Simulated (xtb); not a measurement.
CuI, charge +2, triplet, at a GFN2-xTB geometry of the parent state (such geometries of metal compounds can be far from the true shape) (the multiplicity is a formal guess).

Input for xtb:
```
$ xtb mol.xyz --gfn 0 --chrg 2 --uhf 2 --json

# file mol.xyz
2

Cu    -0.00000000    -0.00000000    -1.60555264
I      0.00000000     0.00000000     0.87850993
```

Problem. Give the total energy at the level GFN0-xTB (xtb).

Solution. -3.7309 Eh

Problem. Predict the partial charges in atom order from GFN0-xTB.

Solution. Cu1 1.27, I2 0.73
